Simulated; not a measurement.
Results of a calculation; reference values are marked as such.
The nuclear charge of the rutherfordium ion Rf2+ is varied continuously with 102 electrons held in [Rn] 5f14 7s2. Level of theory: scalar-relativistic Kohn-Sham, r2SCAN, spin-polarised, spherical densities, finite nucleus; meta-GGA in the generalised Kohn-Sham scheme; Fermi nuclear charge, rms radius 5.95 fm (estimated from 0.836 A^(1/3) + 0.57 fm) (a radial shooting solver on a logarithmic mesh with Libxc functionals). By the Hellmann-Feynman theorem dE/dZ = E(electron-nucleus)/Z, the electronic potential at the nucleus (averaged over a nucleus of fixed radius). The scalar-relativistic energy here is not variational (the density holds large components alone), so the two differ by a part that grows with Z.

Z,E (hartree),E(electron-nucleus)/Z (hartree),HOMO,e(HOMO) (eV),<r> HOMO (bohr)
103,-37496.3430,-943.871,7s,-11.528,3.208
103.2,-37688.6318,-947.285,7s,-13.186,3.123
103.4,-37881.6313,-950.710,7s,-14.900,3.045
103.6,-38075.3438,-954.145,7s,-16.670,2.974
103.8,-38269.7716,-957.591,7s,-18.491,2.909
104,-38464.9172,-961.048,7s,-20.364,2.848
104.2,-38660.7830,-964.517,7s,-22.286,2.791
104.4,-38857.3715,-967.997,7s,-24.256,2.737
104.6,-39054.6854,-971.489,7s,-26.274,2.687
104.8,-39252.7271,-974.994,7s,-28.337,2.639
105,-39451.4994,-978.510,7s,-30.446,2.594

The central difference of E at Z = 104 is -977.528 hartree, to compare with the third column; the second derivative is -18 hartree.

Run times: 11 timed runs behind this took 0.31 to 0.37 s of wall time each (median 0.32 s), on one thread (processor not recorded).
